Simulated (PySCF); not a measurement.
Compound: C5H11N3Si.
Numbering: `[CH3:1][CH2:2][CH2:3][n:4]1[n:5][cH:6][c:7]([SiH3:8])[n:9]1`

Cartesian coordinates in Å at the GFN2-xTB level; atoms count from 1:
```xyz
20
C5H11N3Si angstrom
C     -2.3093    0.9850    0.6114
C     -2.4376   -0.3477   -0.1149
C     -1.3552   -0.5152   -1.1846
N     -0.0574   -0.6292   -0.5862
N      0.3290   -1.7094    0.0508
C      1.5488   -1.4246    0.4734
C      1.8778   -0.1225    0.0611
Si     3.4316    0.8857    0.3181
N      0.8216    0.3390   -0.6086
H     -1.3230    1.0842    1.0586
H     -3.0526    1.0629    1.4009
H     -2.4522    1.8118   -0.0809
H     -3.4153   -0.4166   -0.5946
H     -2.3484   -1.1711    0.5961
H     -1.5426   -1.4208   -1.7676
H     -1.3253    0.3540   -1.8444
H      2.1303   -2.1283    1.0319
H      4.3755    0.0269    1.0402
H      3.1177    2.0717    1.1168
H      3.9815    1.2750   -0.9805
```

Definitions: NICS(0) = −σiso at the ring centroid; NICS(1) = −σiso and NICS(1)zz = −σzz at ±1 Å along the ring normal z. Level: GIAO PBE0/pcSseg-1 (PySCF, non-relativistic, gas phase) on the GFN2-xTB geometry, one conformer.

Ring bond lengths (Å), with Mayer bond orders in brackets: N4–N5 1.312 (1.22), N5–C6 1.322 (1.50), C6–C7 1.405 (1.32), C7–N9 1.333 (1.41), N9–N4 1.308 (1.25).

Problem. What do the NICS probes read (ppm)?

Solution. 
| ring | type | NICS(0) | NICS(1), two faces | NICS(1)zz, two faces | rms pucker (Å) | centre to ring atoms, mean (Å) |
| --- | --- | --- | --- | --- | --- | --- |
| N4–N5–C6–C7–N9 | 5-membered ring with 3 N; formal bonds all aromatic | -13.1 | -13.4 / -13.6 | -33.8 / -34.8 | 0.00 | 1.14 |

Problem. What do they say, and how far can they be read as aromaticity?

Solution. 
- N4–N5–C6–C7–N9: mean NICS(1)zz -34.3 ppm, shielded. The ring is flat and has no four-coordinate atom; by the NICS criterion it is aromatic.

Problem. How equal are the bonds by HOMA? HOMA takes Krygowski's 1993 parameters.

Solution. 
- N4–N5–C6–C7–N9: HOMA 0.98; the largest term is that of C6–C7, α(R − Ropt)² = 0.07. The geometric and the magnetic index point the same way.

Problem. At the first NICS(1) probe listed for ring N4–N5–C6–C7–N9, 1 Å off the ring, what do the in-plane components average?

Solution. The isotropic value is a third of the trace: (3 × -13.4 − (-33.8))/2 = -3.2 ppm.

Problem. Give the inner angles of the rings and the Hirshfeld charges of the ring atoms.

Solution. 
- N4–N5–C6–C7–N9: N4 114.8° (+0.107 e), N5 104.5° (-0.131 e), C6 108.8° (-0.034 e), C7 106.4° (-0.088 e), N9 105.5° (-0.122 e); sum 540.0° against 540° for a flat convex ring.

Problem. What are the shieldings of the ring atoms and their hydrogens in the same run (means over atoms taken as equivalent)?

Solution. 
```json
{"atoms": "N4", "environment": "pyrrole-type nitrogen", "σ isotropic (ppm)": "-24.5", "principal values of the symmetric part, first atom (ppm)": "-151.3, 2.2, 75.6"}
{"atoms": "N5", "environment": "pyridine-type nitrogen", "σ isotropic (ppm)": "-90.3", "principal values of the symmetric part, first atom (ppm)": "-318.8, -135.0, 182.8"}
{"atoms": "C6", "environment": "aromatic CH next to a ring nitrogen", "σ isotropic (ppm)": "38.7", "principal values of the symmetric part, first atom (ppm)": "-50.5, 45.0, 121.6"}
{"atoms": "C7", "environment": "substituted aromatic carbon", "σ isotropic (ppm)": "48.6", "principal values of the symmetric part, first atom (ppm)": "-24.5, 30.9, 139.5"}
{"atoms": "N9", "environment": "pyridine-type nitrogen", "σ isotropic (ppm)": "-115.7", "principal values of the symmetric part, first atom (ppm)": "-349.8, -155.3, 158.1"}
{"atoms": "H17", "environment": "aromatic hydrogen", "σ isotropic (ppm)": "23.83", "principal values of the symmetric part, first atom (ppm)": "21.4, 23.6, 26.4"}
```

Time and hardware: the PBE0/pcSseg-1 NMR shielding run behind this (20 atoms in its input) needed 48 s (wall time) on one thread of Arm Neoverse V1, with a peak memory of 1 GiB. The host was shared with other jobs.
